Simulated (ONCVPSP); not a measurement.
**PBE ONCV dataset for einsteinium (Es), fully relativistic all-electron reference.**

ONCVPSP 4.0.1 input, shortened (lines: element, Z, core and valence counts, functional; n l f; lmax; l rc ep ncon nbas qcut; lloc lpopt rc5 dvloc0; l nproj debl; icmod fcfact rcfact), PBE, fully relativistic:

```
  Es 99.00   13    5        4      upf
    1    0    2.00
    2    0    2.00
    2    1    6.00
    3    0    2.00
    3    1    6.00
    3    2   10.00
    4    0    2.00
    4    1    6.00
    4    2   10.00
    4    3   14.00
    5    0    2.00
    5    1    6.00
    5    2   10.00
    5    3   11.00
    6    0    2.00
    6    1    6.00
    7    0    1.75
    7    1    0.25
    3
    0    2.20    0.00    3    6    6.90
    1    2.45    0.00    4    8    5.30
    2    2.10    0.03    4    7    4.70
    3    1.05    0.00    4    8   12.00
    4    5    0.70    6.00
    0    2    0.70
    1    2    3.00
    2    1    2.60
    3    1    1.90
    3    4.00    1.30
```

Open shells are filled in proportion to 2j + 1.

In the d channel the program set the typed energies aside and used 0.050 Ha (j = l + 1/2; the other j can differ).

Poles of the logarithmic derivatives, all-electron (AE) and pseudo (PS). s: poles at -2.0, 3.5 (AE) and -2.0, 3.6 (PS) Ha. p3/2: poles at -0.5, 3.9 (AE) and -0.5, 3.4 (PS) Ha. p1/2: poles at -1.2, 3.0 (AE) and -1.2, 2.9 (PS) Ha. d5/2: poles at 1.8 (AE) and 1.7 (PS) Ha. d3/2: poles at 1.6 (AE) and 1.5 (PS) Ha. f7/2: poles at 4.0 (AE) and 4.0 (PS) Ha. f5/2: poles at 3.7 (AE) and 3.7 (PS) Ha. Test radii: s 2.23, p3/2 2.49, p1/2 2.49, d5/2 2.13, d3/2 2.13, f7/2 1.06, f5/2 1.06 bohr.

- Cutoffs needed: 76 Ha and 224 Ha (the cutoffs (Ha) at which the residual kinetic energy of the hardest occupied pseudo-wave falls to 1 and 0.1 mHa per electron)
- Ghost test: ghosts flagged at negative energy: s at -841.6 eV, p3/2 at -461.9 eV, d5/2 at -224.4 eV, p1/2 at -368.6 eV, d3/2 at -210.6 eV; GHOST(+) flagged for s at 26.8 eV, p3/2 at 113.2 eV; a true bound ghost makes a file unfit for plane-wave use
- Configuration tests: 1 of 4 tests not solved or not reliable
- rms error of d²Exc/dni dnj: 4.91 mHa without and 2.92 mHa with the model core

The ONCVPSP run behind this took 6.8 s of wall time on one thread (processor not recorded).
